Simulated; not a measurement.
The californium ion Cf3+, configuration [Rn] 5f9 (the NIST ground configuration).

Calculated with a radial shooting solver on a logarithmic mesh with Libxc functionals: scalar-relativistic Kohn-Sham, PBE, spin-unpolarised, spherical densities, point nucleus.

Energy parts (eV):
part                       energy
total                  -896455.03
kinetic                1088937.36
electron-nucleus      -2298629.95
Hartree                 327641.90
exchange-correlation    -14404.34

Orbitals (lengths in bohr, moments of r in powers of bohr; <r^-3> diverges for s and p1/2; r(90%) holds 90 % of the orbital's charge):
\begin{tabular}{lrrrr}
orbital & occ. & eigenvalue (eV) & <r^-3> & r(90%) \\ \hline
1s & 2 & -135866.1 & - & 0.0231 \\
2s & 2 & -26061.14 & - & 0.0814 \\
2p & 6 & -21095.98 & 62540 & 0.0809 \\
3s & 2 & -6732.508 & - & 0.197 \\
3p & 6 & -5376.074 & 15560 & 0.210 \\
3d & 10 & -4322.196 & 1622 & 0.198 \\
4s & 2 & -1798.838 & - & 0.412 \\
4p & 6 & -1357.512 & 4230 & 0.453 \\
4d & 10 & -956.2457 & 407.1 & 0.479 \\
4f & 14 & -545.3101 & 93.36 & 0.485 \\
5s & 2 & -432.5931 & - & 0.829 \\
5p & 6 & -292.2212 & 1073 & 0.946 \\
5d & 10 & -156.2830 & 86.42 & 1.12 \\
6s & 2 & -84.7947 & - & 1.82 \\
6p & 6 & -51.4190 & 171.5 & 2.30 \\
5f & 9 & -32.8555 & 10.32 & 1.78 \\
\end{tabular}

The highest occupied level is 5f at -32.855 eV. Summed over all electrons, <r^2> = 49.21 bohr^2, which gives a Langevin (diamagnetic) susceptibility term of -39 x 10^-6 cm^3/mol.

Run time: the calculation behind this took 0.21 s of wall time on one thread (processor not recorded).
